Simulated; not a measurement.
The numbers below are computed, except where a source is named.
Correlation energies from several functionals, in hartree. Species: Lu2+ [Xe] 4f14 6s1; Ac3+ [Rn]; Lr2+ [Rn] 5f14 7s1; B2+ [He] 2s1; Cs4+ [Kr] 4d10 5s2 5p3. Level of theory: non-relativistic Kohn-Sham, PBE, spin-polarised, spherical densities, point nucleus (a radial shooting solver on a logarithmic mesh with Libxc functionals). Every spin shell is full or empty, so the densities are truly spherical. Functionals are evaluated on that one density, not self-consistently.

functional	Lu2+	Ac3+	Lr2+	B2+	Cs4+
PW92	-7.1392	-9.1867	-11.006	-0.18949	-5.0575
Wigner	-3.7156	-4.6735	-5.4796	-0.11104	-2.6850
Chachiyo	-7.0588	-9.0911	-10.897	-0.18594	-4.9929
PBE	-4.1400	-5.4263	-6.6309	-0.055411	-2.8091
PBEsol	-4.6470	-6.0658	-7.3770	-0.071135	-3.1782
LYP	-3.7342	-4.7394	-5.6501	-0.067173	-2.6444
P86	-4.6608	-6.0976	-7.4165	-0.057615	-3.1892
AM05	-6.7100	-8.6727	-10.431	-0.16577	-4.7222
OP (B88)	-3.6535	-4.6595	-5.5729	-0.072827	-2.5666
TPSS	-4.1380	-5.4239	-6.6258	-0.053629	-2.8096
revTPSS	-4.1739	-5.4665	-6.6707	-0.056388	-2.8399
SCAN	-4.2013	-5.4476	-6.6987	-0.052952	-2.8063
r2SCAN	-4.2185	-5.4690	-6.7019	-0.053034	-2.8241
Tao-Mo	-4.0426	-5.3099	-6.5138	-0.038441	-2.7182

Time and hardware: 5 timed runs behind this needed 0.13 to 0.52 s of wall time each (median 0.43 s), on one thread (processor not recorded).
